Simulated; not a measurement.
Coupled-cluster diagnostics for Cu(NCMe)H (C₂H₄CuN).

Geometry of the singlet (B3LYP-D4/def2-SVP):

```xyz
8

Cu    1.227   -2.460    0.638
N     0.398   -0.814    0.212
C    -0.103    0.195   -0.050
C    -0.731    1.465   -0.380
H    -0.397    1.804   -1.372
H    -0.459    2.225    0.368
H    -1.826    1.352   -0.391
H     1.891   -3.768    0.975
```

Correlated methods freeze 12 core orbitals.

**Question.** Estimate the CCSD(T) correlation energy, the shares of MP2 and (T), T1 and the reference's ⟨S²⟩ for: charge 0, singlet, own geometry in def2-TZVPP; and the rough time on 4 threads of Arm Neoverse V2 on a shared host.

**Answer.** 
| state | basis | correlation (eV) | MP2 share (%) | (T) share (%) | T1 | ⟨S²⟩ (pure) | wall time |
| --- | --- | --- | --- | --- | --- | --- | --- |
| charge 0, singlet, own geometry | def2-TZVPP | -28.788 | 101.0 | 4.7 | 0.024 | 0.00 (0.00) | 55 s |
Customary marks for T1 are 0.02 (closed shells), 0.045 (open shells) and about 0.05 (3d metals). T1 exceeds 0.02 in 1 of 1 rows and 0.045 in 0; the higher it lies, the less the single-reference result can be trusted.
